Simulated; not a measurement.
Values are calculated unless marked as measured or tabulated.
Correlation energies from several functionals, in hartree. Species: Sr2+ [Kr]; K [Ar] 4s1. Code: a radial shooting solver on a logarithmic mesh with Libxc functionals. Model: non-relativistic Kohn-Sham, exchange-only LDA, spin-polarised, spherical densities, point nucleus. Every spin shell is full or empty, so the densities are truly spherical. Functionals are evaluated on that one density, not self-consistently.

functional	Sr2+	K
PW92	-3.3777	-1.4867
VWN5	-3.3929	-1.4936
PZ	-3.3758	-1.4842
Chachiyo	-3.3305	-1.4606
LYP	-1.7929	-0.78070
PW91	-1.9689	-0.79700
AM05	-3.1252	-1.3513
revTPSS	-1.8421	-0.74869
SCAN	-1.8050	-0.72150
Tao-Mo	-1.7353	-0.67292

Cost: of two timed runs behind this, the shorter took 0.2 s of wall time and the longer 0.25 s, on one thread (processor not recorded).
